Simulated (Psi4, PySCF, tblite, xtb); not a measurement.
Approach curve of the dimer ClF ··· H2Se (SMILES FCl and [SeH2]), singlet. Monomers: optimised at B3LYP-D3(BJ) (def2-TZVP), held rigid. Orientation: lowest of the rigid-body minima from ten starts at GFN2-xTB (searched outside a hard wall at short contacts). R is the distance of the centres of mass, along which the second monomer moves. The shortest distances reach bonding range, where SAPT0 and rigid monomers are unreliable.

Methods: GFN1-xTB (xtb); RMP2/3-21G = restricted MP2 (frozen core)/3-21G, no counterpoise correction run with PySCF 2.14.0; GFN2-xTB (tblite); wB97M-V/def2-TZVP, counterpoise-corrected (Psi4).

Interaction energies in kcal/mol; the last columns give the difference from wB97M-V:

```csv
R / Å,GFN1-xTB,RMP2/3-21G,GFN2-xTB,wB97M-V/def2-TZVP,GFN1-xTB − wB97M-V/def2-TZVP,RMP2/3-21G − wB97M-V/def2-TZVP,GFN2-xTB − wB97M-V/def2-TZVP
3.16,-8.43,10.52,-6.46,0.54,-8.97,9.98,-7.00
3.36,-7.10,3.19,-5.43,-2.05,-5.05,5.24,-3.37
3.57,-4.74,-0.26,-4.01,-2.86,-1.88,2.60,-1.15
3.86,-2.32,-1.70,-2.50,-2.64,0.33,0.94,0.14
4.12,-1.18,-1.70,-1.71,-2.08,0.90,0.38,0.37
4.68,-0.42,-0.97,-0.96,-1.08,0.66,0.11,0.12
5.40,-0.23,-0.38,-0.52,-0.48,0.25,0.10,-0.04
6.32,-0.12,-0.16,-0.25,-0.20,0.08,0.04,-0.06
7.63,-0.04,-0.07,-0.11,-0.08,0.03,0.00,-0.03
```

GFN1-xTB is furthest from wB97M-V/def2-TZVP at 3.16 (-8.97 kcal/mol, below); its mean absolute difference over the points is 2.02 kcal/mol.

RMP2/3-21G is furthest from wB97M-V/def2-TZVP at 3.16 (9.98 kcal/mol, above); its mean absolute difference over the points is 2.15 kcal/mol.

GFN2-xTB is furthest from wB97M-V/def2-TZVP at 3.16 (-7.00 kcal/mol, below); its mean absolute difference over the points is 1.37 kcal/mol.
